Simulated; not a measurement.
Values are calculated unless marked as measured or tabulated.
Polarisability of the mendelevium ion Md2+, [Rn] 5f13, at imaginary frequency. Code: a radial shooting solver on a logarithmic mesh with Libxc functionals. Model: scalar-relativistic Kohn-Sham, LB94 model potential, spin-polarised, spherical densities, finite nucleus; open shells are filled with parallel spins first (spin-orbit coupling, left out, can overturn this in heavy ions); Fermi nuclear charge, rms radius 5.89 fm (estimated from 0.836 A^(1/3) + 0.57 fm). Response by self-consistent Sternheimer equations with the Hartree and adiabatic LDA kernel, the relativistic mass of each level held fixed and spin-orbit coupling left out.

w (hartree)  alpha1(iw) (bohr^3)
0.00266                    8.646
0.0143                     8.641
0.0360                     8.618
0.0697                     8.544
0.118                      8.370
0.186                      8.038
0.280                      7.514
0.413                      6.811
0.605                      5.949
0.892                      4.905
1.35                       3.684
2.12                       2.415
3.59                       1.309
6.94                      0.5223
17.5                      0.1186

Static values: alpha1 = 8.646 bohr^3 (1.281 angstrom^3; uncoupled 20.87). C6 = 62.33, triple-dipole C9 = 352.2 atomic units. One-pole (London) frequency 4 C6 / (3 alpha1^2) = 1.112 hartree, against 1.032 for minus the highest occupied eigenvalue.

Run time: the run behind this needed 3.9 s on one thread (processor not recorded).
